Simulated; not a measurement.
A set of 12 reactions (silylene extrusion), with CCSD(T)/CBS values in kJ/mol:

```tsv
reaction	ΔE
`O[SiH](S)CF` → `CF` + `O[Si]S`	128.2
`CBC(N)[SiH3]` → `CBCN` + `[SiH2]`	244.2
`O=C[SiH2][SnH2][OH]` → `O=[CH][SnH2][OH]` + `[SiH2]`	274.8
`CC[Si](F)(CC)CC` → `CCF` + `CC[Si]CC`	459.4
`C/C=N\[SiH2]C` → `CC=N` + `C[SiH]`	269.6
`Cl[SiH2]C#[C][GeH3]` → `C#[C][GeH3]` + `[SiH]Cl`	234.3
`C/C=N\[SiH2]C` → `C/C=N/C` + `[SiH2]`	326.5
`O[SiH](S)CF` → `OCF` + `[SiH]S`	293.5
`CO[SiH2]S[SiH2]F` → `CO[SiH2]S` + `F[SiH]`	284.8
`O[SiH](S)CF` → `O[SiH]` + `FCS`	282.0
`BO[SiH2][SiH2]O` → `BO[SiH3]` + `O[SiH]`	169.2
`C[SiH2]CCl` → `CCCl` + `[SiH2]`	262.6
```

Isolated molecules relaxed with PBE0-D4/def2-TZVP; ΔE leaves out vibrations. CBS: MP2 limit from def2 TZ/QZ plus the TZ coupled-cluster correction, frozen cores. This one scheme is used for every species. Double bonds are as drawn, so ΔE can hold a change between cis and trans. Functionals use def2-TZVPP. B3LYP here is the variant with VWN-RPA as its local correlation; programs differ in this. Elements past krypton have def2 core potentials. For Ge, Sn outer-core shells are correlated without core-valence functions, which leaves a few kJ/mol of doubt a bond. Scalar relativity is left out up to krypton. One conformer a species, not always the lowest.

Problem. Give the mean, mean absolute and largest difference (level minus CCSD(T)/CBS, kJ/mol) for: BLYP-D4, r2SCAN-D4, PBE0-D4, BHLYP-D4, CAM-B3LYP-D4, PBE-QIDH, BLYP, PBE0, B3LYP, BHLYP, HF/def2-SVP, MP2/def2-SVP, SCS-MP2/def2-TZVPP, MP2/def2-QZVPP. (Best estimate.)

Solution. The calculation gave: 
```tsv
level	mean	mean absolute	largest
BLYP-D4	-19.6	19.6	-31.3
r2SCAN-D4	16.8	16.8	21.9
PBE0-D4	8.4	9.6	18.1
BHLYP-D4	6.1	6.1	11.9
CAM-B3LYP-D4	0.7	1.8	7.5
PBE-QIDH	14.6	14.6	17.1
BLYP	-40.3	40.3	-57.1
PBE0	-0.7	4.9	-15.0
B3LYP	-23.3	23.3	-34.5
BHLYP	-7.7	7.7	-14.6
HF/def2-SVP	-26.6	26.6	-45.6
MP2/def2-SVP	-3.3	7.5	-23.0
SCS-MP2/def2-TZVPP	-0.7	2.6	6.4
MP2/def2-QZVPP	17.0	17.0	21.9
```

The largest T1 diagnostic in the set is 0.016, for `[SiH]S` (customary mark 0.02).

CCSD(T)/CBS is a level of theory with its own doubt, and the functionals carry their triple-zeta basis error, so these figures describe this set and don't rank the functionals.

Wall times of runs on species here (3 to 23 atoms): BLYP-D4/def2-TZVPP single point (29 runs), 0.25 to 12 s each on 2 to 5 threads, plus one NVIDIA H100 GPU for 2 of the runs; CAM-B3LYP-D4/def2-TZVPP single point (29 runs), 0.3 to 12 s each on 2 to 5 threads, plus one NVIDIA H100 GPU for 2 of the runs; CCSD(T)/def2-TZVPP single point (29 runs), 0.35 s to 18 min each on 2 to 5 threads, plus one NVIDIA H100 GPU for 3 of the runs; PBE0-D4/def2-TZVP vibrational analysis (28 runs), 0.9 s to 4.3 min each on 2 to 4 threads, plus one NVIDIA H100 GPU for 2 of the runs. They ran on various AMD EPYC and Arm Neoverse processors (where recorded). Some hosts and some GPUs were shared, so the times are rough. The program was a development build.
